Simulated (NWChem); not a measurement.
# C₂H₂F₂O₂; SMILES FC1(F)OCO1

```xyz
8

F      0.0000    -1.0747    -1.1609
C      0.0000     0.0000    -0.3609
F      0.0000     1.0747    -1.1609
O     -1.0275     0.0000     0.5757
C      0.0000     0.0000     1.5798
O      1.0275     0.0000     0.5757
H      0.0000    -0.9106     2.1861
H      0.0000     0.9106     2.1861
```
Atoms are numbered in this order, from 1.

Results from NWChem. All runs use the structure optimised with B3LYP/6-31G* (spherical d). Total energies compare along this basis series because the functional is fixed.

```
level            basis functions  energy (Ha)  highest occupied level (eV)  orbital gap (eV)  dipole (D)
---------------  ---------------  -----------  ---------------------------  ----------------  ----------
PBE/cc-pVDZ                   94    -427.1133                        -7.28              7.68        2.20
PBE/aug-cc-pVDZ              156    -427.1531                            ?                 ?           ?
PBE/cc-pVTZ                  208    -427.2543                        -7.56              7.56        2.34
```

Question: Complete the blanks.

Answer: 
- PBE/aug-cc-pVDZ, highest occupied level (eV): -7.69
- PBE/aug-cc-pVDZ, orbital gap (eV): 7.17
- PBE/aug-cc-pVDZ, dipole (D): 2.44
